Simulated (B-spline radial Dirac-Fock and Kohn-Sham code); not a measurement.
**Relativistic shifts of the levels of At³⁶⁺**

System: At³⁶⁺ in the configuration [Kr] 4d10 4f3.

Both columns are ΔSCF binding energies of the configuration average from a radial finite-basis atomic code: non-relativistic Hartree-Fock with a point nucleus, and Dirac-Fock with a finite nucleus and the Coulomb interaction alone, averaged over the two j levels with weights 2j+1.

```tsv
shell	Hartree-Fock (eV)	Dirac-Fock (eV)	shift (eV)	shift (%)
1s	87123.5	97719.7	+10596.16	+12.16
2s	16120.8	19004.6	+2883.83	+17.89
2p	15573.1	16560.4	+987.31	+6.34
3s	5014.6	5761.0	+746.38	+14.88
3p	4754.9	5044.5	+289.54	+6.09
3d	4277.9	4261.4	-16.43	-0.38
4s	2111.5	2342.0	+230.47	+10.91
4p	1992.0	2084.7	+92.70	+4.65
4d	1773.1	1775.8	+2.70	+0.15
4f	1509.6	1491.1	-18.45	-1.22
```

Relativity binds 1s, 2s, 2p, 3s, 3p, 4s, 4p, 4d more strongly, among those listed most of all 2s in relative terms, and 3d, 4f more weakly, because the contracted s and p shells screen the nucleus better.

Values without a named source are computed, but for edge energies of neutral atoms, which are taken from tables.
